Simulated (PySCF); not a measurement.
The gradient vanishes at this geometry of C2H4FSi (charge -1).

```xyz
8

Si    -0.1273     0.3519     0.1274
C      1.4869    -0.3752     0.1036
F      2.6406     0.3761     0.4848
C     -1.7422    -0.2763    -0.1938
H     -0.0640     1.8213     0.4875
H      1.7715    -1.4161    -0.1191
H     -1.9734    -1.3201    -0.4555
H     -2.5926     0.4236    -0.1908
```
Charge -1, spin multiplicity 1.

Question: Minimum or saddle, according to PBE-D3(BJ)/def2-SVPD, restricted, density fitting as run in PySCF 2.14.0?

Answer: First-order saddle, 72i cm⁻¹. Vibrational wavenumbers (cm⁻¹): 72i, 171, 180, 313, 335, 351 (the lowest ones). The lowest imaginary mode moves mainly H8, H7, H5, C2. Stepping along it and relaxing lowers the energy by 0.003 eV: the bonds are kept (that point against this one: another conformation or arrangement), and the point group is then C1 (minimum). Grid noise in these wavenumbers is a few cm⁻¹. Another start of this set ends 2.88 eV lower than the final point (C/C=[Si-]\F; Cs).
